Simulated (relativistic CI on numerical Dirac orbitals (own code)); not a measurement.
**One change at a time: Th XXX**

Base calculation: Dirac-Coulomb-Breit CI, separate exchange-only KLI orbitals for each configuration, model QED (radiative potential, 1s self-energy scaled to tabulated hydrogen-like ionisation energies), unscaled Slater integrals.

CI space (outside the closed core [Kr]): 4d¹⁰4f¹⁴5s, 4d¹⁰4f¹⁴5p, 4d¹⁰4f¹³5s², 4d¹⁰4f¹⁴5d, 4d¹⁰4f¹⁴5f, 4d¹⁰4f¹³5s5p, 4d¹⁰4f¹⁴5g, 4d¹⁰4f¹³5s5d, 4d¹⁰4f¹⁴6s, 4d¹⁰4f¹⁴6p, 4d⁹4f¹⁴5s², 4d¹⁰4f¹³5s5f, 4d¹⁰4f¹⁴6d, 4d¹⁰4f¹³5s6s, 4d¹⁰4f¹³5s6p, 4d⁹4f¹⁴5s5p, 4d¹⁰4f¹⁴6f, 4d¹⁰4f¹⁴7s. Double excitations out of closed p, d and f shells are left out; levels of such configurations are missing from the list, as are those of other unlisted configurations, and high levels can miss mixing partners.

The lowest level and the first level of each name with at least 55 % of one term (blank where a level has no safe partner in the second run):

```
               Level  Base (cm⁻¹)  Shift (cm⁻¹)
    4d¹⁰4f¹⁴5s ²S1/2            0             0
   4d¹⁰4f¹⁴5p ²P°1/2       517095         +2081
  4d¹⁰4f¹³5s² ²F°7/2      1019165         +9023
   4d¹⁰4f¹⁴5p ²P°3/2      1022553         +2081
  4d¹⁰4f¹³5s² ²F°5/2      1098005         +9023
  4d¹⁰4f¹³5s5p ⁴G5/2      1549396        +10776
    4d¹⁰4f¹⁴5d ²D3/2      1832191         +4168
    4d¹⁰4f¹⁴5d ²D5/2      1925653         +4187
 4d¹⁰4f¹³5s5p ⁴G11/2      1975427        +10777
  4d¹⁰4f¹³5s5p ²D3/2      1986814        +10776
  4d¹⁰4f¹³5s5p ⁴F9/2      1997764        +10776
  4d¹⁰4f¹³5s5p ⁴D1/2      2044551        +10776
  4d¹⁰4f¹³5s5p ²F5/2      2172210        +10776
 4d¹⁰4f¹³5s5d ⁴P°5/2      2813108        +12765
 4d¹⁰4f¹³5s5d ⁴H°7/2      2906459        +12746
   4d¹⁰4f¹⁴5f ²F°5/2      2906561         +5341
4d¹⁰4f¹³5s5d ⁴H°13/2      2917450        +12769
 4d¹⁰4f¹³5s5d ⁴F°3/2      2920706        +12768
   4d¹⁰4f¹⁴5f ²F°7/2      2929308         +5312
 4d¹⁰4f¹³5s5d ²D°3/2      2936899        +12768
4d¹⁰4f¹³5s5d ⁴G°11/2      2940718        +12769
 4d¹⁰4f¹³5s5d ²F°7/2      2946893        +12756
```

At this charge energies of transitions that change n are usually good to better than 1 %, and those within a shell (Δn = 0) to a few per cent.

(1) One thing was changed in a second run, which moved the levels as shown. Which?
A. configuration mixing switched off
B. QED terms removed
C. P86 correlation estimate
D. Breit term removed

Answers

(1) C. P86 correlation estimate. A correlation estimate moves all levels of a configuration together before mixing; mixed levels move by a weighted share.

LS names give the leading component of a level, which can be under half, so a name can repeat, a term be missing and a line seem to break the LS rules.

Timing: of two timed runs behind this, the shorter needed 0.97 s of wall time and the longer 0.99 s, on one thread of Intel Xeon 6975P-C (Granite Rapids). The hosts were shared, so the times are rough.
